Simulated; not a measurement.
# Nudged elastic band run: ClH₆SiSn

Input file:

```yaml
crystal:
  periodic: [false, false, false]
  atoms:
    - { symbol: Sn, position_ang: [0.000382, 4.0e-06, -0.210845] }
    - { symbol: Cl, position_ang: [-0.00025, -3.2e-05, 2.194616] }
    - { symbol: H, position_ang: [1.653693, -1.0e-06, -0.702337] }
    - { symbol: H, position_ang: [-0.826086, 1.431702, -0.702997] }
    - { symbol: H, position_ang: [-0.826106, -1.431672, -0.703031] }
    - { symbol: Si, position_ang: [1.3e-05, -1.5e-05, 5.369248] }
    - { symbol: H, position_ang: [-0.773567, -1.204869, 5.833222] }
    - { symbol: H, position_ang: [1.430308, -0.067529, 5.833006] }
    - { symbol: H, position_ang: [-0.656587, 1.272413, 5.833117] }
magnetization:
  spin_polarized: true
  initial_magnetization: 1
basis:
  gaussian: { orbitals: def2-SVP }
hamiltonian:
  xc: pbe
  dispersion: d4
neb:
  order_check: false
  images: 7
  f_tol: 0.03
  max_iterations: 60
  final_atoms:
    - { symbol: Sn, position_ang: [0.00064795, -2.42e-06, -0.42696122] }
    - { symbol: Cl, position_ang: [-0.00031449, 1.687e-05, 3.28819377] }
    - { symbol: H, position_ang: [1.63741657, -1.691e-05, -1.02656833] }
    - { symbol: H, position_ang: [-0.81784863, 1.41754174, -1.02625251] }
    - { symbol: H, position_ang: [-0.81787723, -1.41752726, -1.02625881] }
    - { symbol: Si, position_ang: [-9.71e-05, -9.0e-08, 5.37638378] }
    - { symbol: H, position_ang: [-0.76683186, -1.19425442, 5.8618956] }
    - { symbol: H, position_ang: [1.41760098, -0.06693711, 5.86166331] }
    - { symbol: H, position_ang: [-0.65089621, 1.2611806, 5.86190342] }
  initial_path:
    images:
      - { positions_ang: [[0.000382, 4.0e-06, -0.210845], [-0.00025, -3.2e-05, 2.194616], [1.653693, -1.0e-06, -0.702337], [-0.826086, 1.431702, -0.702997], [-0.826106, -1.431672, -0.703031], [1.3e-05, -1.5e-05, 5.369248], [-0.773567, -1.204869, 5.833222], [1.430308, -0.067529, 5.833006], [-0.656587, 1.272413, 5.833117]] }
      - { positions_ang: [[0.00028824, 3.27e-06, -0.15813378], [-0.00018759, -2.398e-05, 2.31096197], [1.65047189, -4.6e-07, -0.67160165], [-0.82443734, 1.42872684, -0.67209821], [-0.82445239, -1.42870366, -0.67212398], [7.99e-06, -1.147e-05, 5.29943597], [-0.76607737, -1.193177, 5.76926585], [1.4164039, -0.06687204, 5.76910541], [-0.65021733, 1.2600595, 5.7691874]] }
      - { positions_ang: [[0.00019448, 2.54e-06, -0.10542256], [-0.00012518, -1.597e-05, 2.42730794], [1.64725077, 9.0e-08, -0.6408663], [-0.82278867, 1.42575168, -0.64119941], [-0.82279878, -1.42573532, -0.64121695], [2.97e-06, -7.93e-06, 5.22962394], [-0.75858774, -1.181485, 5.7053097], [1.4024998, -0.06621508, 5.70520482], [-0.64384765, 1.247706, 5.70525781]] }
      - { positions_ang: [[0.00010071, 1.8e-06, -0.05271133], [-6.277e-05, -7.95e-06, 2.54365392], [1.64402966, 6.3e-07, -0.61013095], [-0.82114001, 1.42277652, -0.61030062], [-0.82114517, -1.42276698, -0.61030993], [-2.04e-06, -4.4e-06, 5.15981192], [-0.75109811, -1.169793, 5.64135355], [1.3885957, -0.06555811, 5.64130423], [-0.63747798, 1.2353525, 5.64132821]] }
      - { positions_ang: [[6.95e-06, 1.07e-06, -1.1e-07], [-3.7e-07, 6.0e-08, 2.65999989], [1.64080855, 1.17e-06, -0.5793956], [-0.81949135, 1.41980135, -0.57940183], [-0.81949156, -1.41979865, -0.57940291], [-7.05e-06, -8.6e-07, 5.08999989], [-0.74360848, -1.15810099, 5.5773974], [1.3746916, -0.06490115, 5.57740365], [-0.6311083, 1.222999, 5.57739862]] }
      - { positions_ang: [[0.0001672, 2.0e-07, -0.10674039], [-7.89e-05, 4.26e-06, 2.81704836], [1.63996055, -3.35e-06, -0.69118878], [-0.81908067, 1.41923645, -0.6911145], [-0.81908798, -1.4192308, -0.69111688], [-2.956e-05, -6.7e-07, 5.16159586], [-0.74941432, -1.16713935, 5.64852195], [1.38541895, -0.06541014, 5.64846856], [-0.63605528, 1.2325444, 5.64852482]] }
      - { positions_ang: [[0.00032745, -6.7e-07, -0.21348067], [-0.00015743, 8.47e-06, 2.97409683], [1.63911256, -7.87e-06, -0.80298197], [-0.81866999, 1.41867155, -0.80282717], [-0.81868439, -1.41866295, -0.80283086], [-5.207e-05, -4.8e-07, 5.23319183], [-0.75522017, -1.17617771, 5.7196465], [1.39614629, -0.06591913, 5.71953348], [-0.64100225, 1.2420898, 5.71965102]] }
      - { positions_ang: [[0.0004877, -1.55e-06, -0.32022094], [-0.00023596, 1.267e-05, 3.1311453], [1.63826457, -1.239e-05, -0.91477515], [-0.81825931, 1.41810664, -0.91453984], [-0.81828081, -1.41809511, -0.91454484], [-7.459e-05, -2.8e-07, 5.3047878], [-0.76102602, -1.18521606, 5.79077105], [1.40687364, -0.06642812, 5.79059839], [-0.64594923, 1.2516352, 5.79077722]] }
      - { positions_ang: [[0.00064795, -2.42e-06, -0.42696122], [-0.00031449, 1.687e-05, 3.28819377], [1.63741657, -1.691e-05, -1.02656833], [-0.81784863, 1.41754174, -1.02625251], [-0.81787723, -1.41752726, -1.02625881], [-9.71e-05, -9.0e-08, 5.37638378], [-0.76683186, -1.19425442, 5.8618956], [1.41760098, -0.06693711, 5.86166331], [-0.65089621, 1.2611806, 5.86190342]] }
```

Launched with:

```bash
$ dft run input.yaml --threads 4 --pin off --max-ram 5120MiB --backend cpu --events-out ev --progress --plain --runs-dir out
```

Output, in part (warnings, iteration lines, the closing report on the highest movable image, with atoms numbered from 0):

```
NEB end point (image 0): max|allowed force component| = 1.263e-2 eV/Å (the criterion of neb.relax_end_points is 1.000e-2)
NEB end point (image 8): max|allowed force component| = 1.618e-2 eV/Å (the criterion of neb.relax_end_points is 1.000e-2)
NEB iter   1: max|band force component| = 1.678e0 eV/Å  barrier→ = 0.0403 eV  barrier← = 0.6241 eV  Δτ_max = 0.1475 Å  (239 SCF iters)
NEB iter   2: max|band force component| = 1.527e0 eV/Å  barrier→ = 0.0111 eV  barrier← = 0.5949 eV  Δτ_max = 0.2000 Å  (200 SCF iters)
NEB iter   3: max|band force component| = 3.517e0 eV/Å  barrier→ = 0.0075 eV  barrier← = 0.5913 eV  Δτ_max = 0.0995 Å  (205 SCF iters)
NEB iter   4: max|band force component| = 7.632e-1 eV/Å  barrier→ = 0.0065 eV  barrier← = 0.5904 eV  Δτ_max = 0.0364 Å  (197 SCF iters)
NEB iter   5: max|band force component| = 2.106e-1 eV/Å  barrier→ = 0.0070 eV  barrier← = 0.5908 eV  CI = image 2  Δτ_max = 0.0228 Å  (181 SCF iters)
NEB iter   6: max|band force component| = 2.746e-2 eV/Å  barrier→ = 0.0073 eV  barrier← = 0.5911 eV  CI = image 2  Δτ_max = 0.0000 Å  (370 SCF iters)
Total energy: -26311.83149800 eV, -966.9419727517 hartree
Atom 0 at     0.000383     0.000000    -0.065797 Å, force     0.000008     0.000001    -0.008309 eV/Å
Atom 1 at     0.000008    -0.000012     2.407143 Å, force     0.000006     0.000001     0.013903 eV/Å
Atom 2 at     1.651569    -0.000025    -0.574176 Å, force     0.000322    -0.000008    -0.001190 eV/Å
Atom 3 at    -0.825074     1.429885    -0.574663 Å, force    -0.000157     0.000302    -0.001176 eV/Å
Atom 4 at    -0.825124    -1.429848    -0.574684 Å, force    -0.000170    -0.000296    -0.001172 eV/Å
Atom 5 at    -0.000009    -0.000005     5.183734 Å, force    -0.000003    -0.000001     0.009167 eV/Å
Atom 6 at    -0.773213    -1.204302     5.647535 Å, force     0.002102     0.003262    -0.003746 eV/Å
Atom 7 at     1.429585    -0.067480     5.647406 Å, force    -0.003879     0.000192    -0.003740 eV/Å
Atom 8 at    -0.656325     1.271788     5.647501 Å, force     0.001771    -0.003453    -0.003737 eV/Å
Dipole moment:     0.000068    -0.000000    -0.351825 e Å
```

The run converged. The top lies less than 8 meV above the higher end, about what the thresholds resolve: that end is a shoulder or a very shallow well. A vibrational analysis at the climbing image gives one clearly imaginary mode, 93i cm⁻¹: a first-order saddle point.

Final band (atoms are numbered from 1 in the order of the input):

```tsv
image	path coordinate (Å)	energy (eV)	Sn1–Cl2 (Å)	Cl2–Si6 (Å)
0	0.00	0.000	2.41	3.17
1	0.25	0.003	2.42	2.99
2	0.50	0.007	2.47	2.78
3	0.77	-0.085	2.70	2.45
4	1.04	-0.425	2.98	2.17
5	1.31	-0.529	3.20	2.10
6	1.57	-0.564	3.37	2.09
7	1.84	-0.580	3.54	2.09
8	2.11	-0.584	3.72	2.09
```

The run took 41 s on 4 threads of Intel(R) Xeon(R) Platinum 8488C (Sapphire Rapids) (shared host), peak memory 0.18 GiB.
